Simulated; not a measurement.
Reactions of FH$_{2}$InO$_{2}$ (`[OH][In]([OH])[F]`).

Calculated with an electronic-structure code (gas phase, PBE0-D4/def2-TZVP geometries, no zero-point term in ΔE). CBS: MP2 limit from def2 TZ/QZ plus the TZ coupled-cluster correction, frozen cores. This one scheme is used for every species, atoms too. Functionals use def2-TZVPP. Open shells (•) are unrestricted, without spin–orbit coupling. Spin–orbit coupling would lower the free atoms: a little for F, O; strongly for In. def2 core potentials past Kr. Bonds to In are less sure, by a few kJ/mol each and by 10 to 20 or more in all where they break to atoms, as the def2 sets lack core-valence functions. Each species was taken in one conformer, which may not be the lowest.

| reaction | B2PLYP (kcal/mol) |
| --- | --- |
| `[OH][In]([OH])[F]` + H–F → `[OH][In]([F])[F]` + H₂O | -5.7 |
| `[OH][In]([OH])[F]` + `CNC` → `C[N](C)[In]([OH])[F]` + H₂O | 4.7 |
| `[OH][In]([OH])[F]` + H₂O → `[OH][In]([OH])[OH]` + H–F | 6.9 |
| `[OH][In]([OH])[F]` → F• + 2 H• + In• + 2 O• | 456.1 |
| `[OH][In]([OH])[F]` → `[OH][In][F]`• + `[OH]`• | 81.5 |
| `[OH][In]([OH])[F]` + `CF` → `[OH][In]([F])[CH2]F` + H₂O | 12.7 |
| `[OH][In]([OH])[F]` + HCl → `[OH][In]([OH])[Cl]` + H–F | -13.8 |
| `[OH][In]([OH])[F]` + H₂S → `[OH][In]([OH])[SH]` + H–F | -8.2 |
| `[OH][In]([OH])[F]` + H₂ → `[OH][InH][F]` + H₂O | -1.3 |
| `[OH][In]([OH])[F]` + CH₃OH → `C[O][In]([OH])[OH]` + H–F | 9.1 |

**Question.** Give the CCSD(T)/CBS values in the same order. (Best estimate.)

**Answer.** The program gave: -4.8, 1.8, 5.9, 472.1, 88.2, 11.9, -15.2, -10.3, -1.3, 7.0 kcal/mol.

Largest T1 diagnostic: 0.021, for `[OH][In][F]`•.

Wall times of runs on species here (2 to 13 atoms): PBE0-D4/def2-TZVPP single point (19 runs), 0.05 to 6 s each on 2 to 4 threads, plus one NVIDIA H100 GPU for one of the runs; PBE0-D4/def2-TZVP vibrational analysis (14 runs), 0.15 s to 4.6 min each on 2 to 4 threads. They ran on various AMD EPYC, Arm Neoverse and Intel Xeon processors (where recorded). Some hosts and some GPUs were shared, so the times are rough. The program was a development build.
